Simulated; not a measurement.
One change: `C[N]([SiH3])[GaH2]` becomes `CN([SiH3])CN`.

PBE0-D4/def2-TZVP geometries, multiplicity 1. Each molecule was computed in one conformer, which needn't be the lowest.

Scalar relativity is left out up to krypton.

```json
{"property": "HOMO energy (ωB97M-V/def2-TZVPP) / eV", "`C[N]([SiH3])[GaH2]`": "-9.35"}
{"property": "LUMO energy (B3LYP/def2-TZVPP) / eV", "`C[N]([SiH3])[GaH2]`": "-1.36"}
{"property": "LUMO energy (PBE0/def2-TZVPP) / eV", "`C[N]([SiH3])[GaH2]`": "-1.10"}
{"property": "size of the dipole moment (PBE/def2-TZVPP) / D", "`C[N]([SiH3])[GaH2]`": "0.85"}
{"property": "size of the dipole moment (ωB97M-V/def2-TZVPP) / D", "`C[N]([SiH3])[GaH2]`": "0.86"}
{"property": "HOMO energy (B3LYP/def2-TZVPP) / eV", "`C[N]([SiH3])[GaH2]`": "-6.89"}
```

Task: What does the change do to each property? (An estimate is asked.)

Result: Computed: 
| property | `CN([SiH3])CN` | shift |
| --- | --- | --- |
| HOMO energy (ωB97M-V/def2-TZVPP) / eV | -8.84 | 0.51 |
| LUMO energy (B3LYP/def2-TZVPP) / eV | 0.29 | 1.65 |
| LUMO energy (PBE0/def2-TZVPP) / eV | 0.54 | 1.64 |
| size of the dipole moment (PBE/def2-TZVPP) / D | 1.33 | 0.48 |
| size of the dipole moment (ωB97M-V/def2-TZVPP) / D | 1.35 | 0.49 |
| HOMO energy (B3LYP/def2-TZVPP) / eV | -6.31 | 0.58 |

With PBE0 the HOMO rises by 0.56 eV and the LUMO rises by 1.64 eV, so the gap widens by about 1.08 eV. PBE moves the HOMO by 0.70 eV and ωB97M-V by 0.51 eV. The zero-point energy changes by 111.6 kJ/mol with +9 modes. Dipoles are sizes alone; their direction can turn.

Positive LUMOs are unbound, so they and the gaps depend on the basis.

B3LYP here is the variant with VWN-RPA as its local correlation; programs differ in this.

Wall times of runs on species here (12 to 15 atoms): PBE0-D4/def2-TZVPP single point (2 runs), 2.3 to 4.2 s each; B97M-V/def2-TZVPP single point (2 runs), 4.9 to 11 s each; wB97M-V/def2-TZVPP single point (2 runs), 7.5 to 16 s each; PBE0-D4/def2-TZVP relaxation (2 runs), 22 to 30 s each; PBE0-D4/def2-TZVP vibrational analysis (2 runs), 2.2 to 2.7 min each. They ran on 4 threads of Arm Neoverse V2 or Intel Xeon 6975P-C. The hosts were shared, so the times are rough. The program was a development build.
